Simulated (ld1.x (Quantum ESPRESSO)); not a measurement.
Br ultrasoft: all-electron and pseudo phase curves

- Element: Br (Z = 35)
- Generator: ld1.x (Quantum ESPRESSO) 7.5
- Type: ultrasoft
- Functional: PBE
- Relativity: non-relativistic
- Frozen core: [Ne]
- Valence charge: 25
- Reference configuration: 3s2 3p6 3d10 4s2 4p3.5 (charge +1.5)
- Partial waves: 3s (bound): rcut 0.75, rcutus 0.80 bohr; 4s (bound): rcut 0.75, rcutus 0.80 bohr; 3p (bound): rcut 0.90, rcutus 0.95 bohr; 4p (bound): rcut 0.90, rcutus 0.95 bohr; 3d (bound): rcut 0.45, rcutus 0.60 bohr; 3d channel at -1.4 Ry: rcut 0.45, rcutus 0.60 bohr
- Local potential: all-electron potential smoothed inside 0.75 bohr (lloc = -2)
- Core correction: a·sin(br)/r model core inside 0.55 bohr
- Augmentation charge: PSQ, radius 0.50 bohr

The phase is arctan(r·u′/u) with u = r·R(r), unwrapped; energies in Ry, scanned from -20 to 5 Ry. A pole is an energy at which the radial function vanishes at the test radius. The pseudo phase is shifted by a multiple of π to meet the all-electron one at the reference energy, and phase errors are pseudo minus all-electron; the curves can meet again beyond the range given. Levels narrower than the energy grid can be missing from the lists of poles.

```json
{"channel": "s", "radius (bohr)": "1.05", "reference energy (Ry)": "-2.58", "poles, all-electron": "-16.91", "poles, pseudo": "-16.91", "unbroken range about the reference energy with phases within 0.05 rad": "the whole range", "phase error 1 Ry above the reference energy (rad)": "-0.000"}
{"channel": "p", "radius (bohr)": "1.05", "reference energy (Ry)": "-1.67", "poles, all-electron": "-12.48", "poles, pseudo": "-12.49", "unbroken range about the reference energy with phases within 0.05 rad": "the whole range", "phase error 1 Ry above the reference energy (rad)": "-0.000"}
{"channel": "d", "radius (bohr)": "1.05", "reference energy (Ry)": "-6.30", "poles, all-electron": "-4.69", "poles, pseudo": "-4.69", "unbroken range about the reference energy with phases within 0.05 rad": "the whole range", "phase error 1 Ry above the reference energy (rad)": "+0.000"}
```

Phases in the d channel:

```tsv
E (Ry)	all-electron	pseudo
-20.00	1.334	1.334
-19.52	1.330	1.330
-19.04	1.326	1.326
-18.56	1.322	1.322
-18.08	1.317	1.317
-17.60	1.312	1.312
-17.12	1.307	1.307
-16.64	1.301	1.301
-16.16	1.295	1.295
-15.68	1.288	1.288
-15.20	1.281	1.281
-14.72	1.273	1.273
-14.24	1.264	1.264
-13.76	1.254	1.254
-13.28	1.243	1.243
-12.80	1.230	1.230
-12.32	1.216	1.216
-11.84	1.199	1.199
-11.36	1.179	1.179
-10.88	1.154	1.154
-10.40	1.124	1.124
-9.92	1.084	1.084
-9.44	1.030	1.030
-8.96	0.953	0.953
-8.48	0.833	0.833
-8.00	0.626	0.626
-7.52	0.235	0.235
-7.04	-0.391	-0.391
-6.56	-0.938	-0.938
-6.08	-1.241	-1.241
-5.60	-1.407	-1.407
-5.12	-1.508	-1.508
-4.64	-1.577	-1.577
-4.16	-1.627	-1.627
-3.68	-1.667	-1.667
-3.20	-1.699	-1.699
-2.72	-1.727	-1.727
-2.24	-1.752	-1.752
-1.76	-1.774	-1.774
-1.28	-1.795	-1.795
-0.80	-1.816	-1.816
-0.32	-1.836	-1.836
0.16	-1.857	-1.857
0.64	-1.878	-1.878
1.12	-1.900	-1.900
1.60	-1.923	-1.923
2.08	-1.948	-1.948
2.56	-1.975	-1.975
3.04	-2.005	-2.004
3.52	-2.037	-2.037
4.00	-2.074	-2.074
4.48	-2.116	-2.116
4.96	-2.165	-2.165
```

Cost: the calculation behind this took 1.9 s on one thread (processor not recorded).
